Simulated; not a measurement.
Cl₃In, singlet, geometry from GFN2-xTB (such geometries of metal compounds can be far from the true shape) (all electrons, no relativity).

The input:
Input:
```yaml
crystal:
  periodic: [false, false, false]
  atoms:
    - {symbol: In, position_ang: [-0.00000000, -0.00000000, 0.00000000]}
    - {symbol: Cl, position_ang: [2.24449596, -0.20389963, -0.44000345]}
    - {symbol: Cl, position_ang: [-0.90325628, -1.01151285, 1.85308124]}
    - {symbol: Cl, position_ang: [-1.34123968, 1.21541248, -1.41307779]}
basis:
  gaussian:
    orbitals: STO-3G
hamiltonian:
  xc: r2scan
```

Question: Give the number of basis functions at the level R2SCAN/STO-3G run with an electronic-structure code.

Answer: 54

Question: What total energy does R2SCAN/STO-3G give?

Answer: -14101.664141 Ry
